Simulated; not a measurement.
Valence configurations of Bh (all share [Rn]). Calculated with a radial shooting solver on a logarithmic mesh with Libxc functionals: Dirac Kohn-Sham, PBEsol, spin-unpolarised, spherical densities, finite nucleus; open shells are shared between the two j in proportion to 2j + 1; Fermi nuclear charge, rms radius 5.97 fm (estimated from 0.836 A^(1/3) + 0.57 fm). Energies are relative to 5f14 6d5 7s2; eigenvalues in eV.

valence               E (eV)  e(5f5/2)  e(5f7/2)  e(6d3/2)  e(6d5/2)  e(7p1/2)
5f14 6d5 7s2           0.000   -37.894   -33.807    -5.534    -3.886         -
5f14 6d5 7s1.5 7p0.5   3.045   -38.902   -34.815    -6.429    -4.742    -2.954
5f14 6d6 7s1           2.939   -36.675   -32.591    -4.838    -3.275         -
5f14 6d3 7s2 7p2       9.176   -44.763   -40.667   -10.589    -8.607    -4.928
5f13.5 6d5 7s2 7p0.5  18.078   -42.455   -38.302    -7.380    -5.534    -3.106
5f14 6d5 7s1 7p1       6.203   -39.841   -35.753    -7.246    -5.522    -3.472
5f13 6d5 7s2 7p1      38.170   -47.115   -42.894    -9.274    -7.233    -3.822
5f12 6d7 7s2          71.445   -49.186   -44.838    -7.488    -5.394         -
5f14 6d4 7s2 7p1       3.870   -41.304   -37.213    -8.099    -6.283    -3.720
5f14 6d7               6.128   -35.638   -31.555    -4.265    -2.782         -

NIST lists [Rn] 5f14 6d5 7s2 as the ground configuration; this level of theory agrees among the configurations tried. The energies are those of spherical spin-averaged densities, not of single terms.

Cost: 10 timed runs behind this needed 0.21 to 0.24 s of wall time each (median 0.23 s), on one thread (processor not recorded).
